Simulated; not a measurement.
Task: Valence configurations of the astatine ion At+. Method: Dirac Kohn-Sham, PBE, spin-unpolarised, spherical densities, point nucleus; open shells fill j = l - 1/2 first; computed with a radial shooting solver on a logarithmic mesh with Libxc functionals. Order these by energy: [Hg] 6p4; [Xe] 4f14 5d9.5 6s2 6p4.5; [Xe] 4f13.5 5d10 6s2 6p4.5; [Xe] 4f14 5d10 6s1.5 6p4.5; [Xe] 4f14 5d10 6s1 6p5; [Xe] 4f13 5d10 6s2 6p5; [Xe] 4f14 5d9 6s2 6p5; [Xe] 4f12 5d10 6s2 6p6.

Result: From the lowest, in eV above it: [Hg] 6p4 0.000; [Xe] 4f14 5d10 6s1.5 6p4.5 7.078; [Xe] 4f14 5d10 6s1 6p5 14.246; [Xe] 4f14 5d9.5 6s2 6p4.5 16.924; [Xe] 4f14 5d9 6s2 6p5 34.758; [Xe] 4f13.5 5d10 6s2 6p4.5 95.494; [Xe] 4f13 5d10 6s2 6p5 196.11; [Xe] 4f12 5d10 6s2 6p6 413.02. NIST lists [Hg] 6p4 as the ground configuration; this level of theory agrees among the configurations tried. The energies are those of spherical spin-averaged densities, not of single terms.

Timing: 8 timed runs behind this took 0.19 to 0.21 s of wall time each (median 0.2 s), on one thread (processor not recorded).
